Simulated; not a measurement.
The numbers below are computed, except where a source is named.
Tb4+, 61 electrons, occupied as [Xe] 4f7. Level of theory: Dirac Kohn-Sham, BLYP, spin-unpolarised, spherical densities, finite nucleus; open shells fill j = l - 1/2 first; Fermi nuclear charge, rms radius 5.06 fm (a radial shooting solver on a logarithmic mesh with Libxc functionals).

Spin-orbit splittings of the eigenvalues, e(l+1/2) - e(l-1/2), with zeta = 2 splitting/(2l+1) and mean radii in bohr:

shell  occ.  splitting (eV)  zeta (eV)  <r> j=l-1/2  <r> j=l+1/2
2p        6           746.7      497.8      0.07589      0.08284
3p        6           154.1      102.7       0.2286       0.2419
3d       10           33.61      13.44       0.2141       0.2182
4p        6           34.64      23.09       0.5509       0.5805
4d       10           6.310      2.524       0.6125       0.6229
4f        7          0.9134     0.2610       0.7780       0.7867
5p        6           5.317      3.545        1.396        1.476

The run behind this took 0.14 s (wall time) on one thread (processor not recorded).
